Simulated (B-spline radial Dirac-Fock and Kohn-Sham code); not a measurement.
Auger decay of the N1 hole in Ac³⁺

System: Ac³⁺ in the configuration [Xe] 4f14 5d10 6s2 6p6, inside a Watson sphere of charge -3 and radius 2.4 Å (a model of the Madelung potential; inside it an electron's potential energy is raised by 18.0 eV).

The run's input, task.json:

```json
{"items": [{
  "Z": 89,
  "q": 3,
  "cfg": [[1, 0, 2], [2, 0, 2], [2, 1, 6], [3, 0, 2], [3, 1, 6], [3, 2, 10], [4, 0, 2], [4, 1, 6], [4, 2, 10], [4, 3, 14], [5, 0, 2], [5, 1, 6], [5, 2, 10], [6, 0, 2], [6, 1, 6]],
  "A": 227,
  "rrms": 5.6697,
  "watson": [-3, 2.4],
  "do": ["binding", "quiet", "decay"],
  "holes": ["K", "L1", "L2", "L3", "M1", "M2", "M3", "M4", "M5", "N1", "N2", "N3", "N4", "N5", "N6", "N7"]
}]}
```

Command: `python xray_run.py task.json out`

Level of theory: a relativistic independent-particle model: LDA orbitals of the hole state, radiative multipoles to third order, Auger rates from the Coulomb interaction with a continuum orbital, Dirac-Fock energies; a radial B-spline solver. Kinetic energies are configuration averages from the vacuum level; the two-hole energies are estimated from single-hole states.

```tsv
transition	kinetic energy (eV)	width (meV)	share (%)
N1-N3O1	28.17	835	6.0
N1-N2O4	36.09	1260	9.1
N1-N2O5	42.49	2000	14.4
N1-N3O2	89.23	1020	7.3
N1-N2P3	115.7	225	1.6
N1-N3O3	133.9	971	7.0
N1-N3O4	227.1	851	6.1
N1-N3O5	233.9	1070	7.7
N1-N4O1	277.2	321	2.3
N1-N5O1	312.7	450	3.2
N1-N6N7	599.2	316	2.3
N1-N7N7	608.8	274	2.0
N1-N6O1	641.4	376	2.7
N1-N7O1	650.0	488	3.5
N1-N6O3	746.9	224	1.6
N1-N7O3	755.6	235	1.7
```

Coster-Kronig rates are the weakest part of this model and often come out 1.5 to 2.5 times too large. The listed channels hold 78 % of the non-radiative rate. Summed by principal shells, of 13.9 eV in all: NNO 79.0 %, NNP 10.1 %, NNN 8.2 %, NOO 2.2 %, NOP 0.5 %.

Values without a named source are computed, but for edge energies of neutral atoms, which are taken from tables.
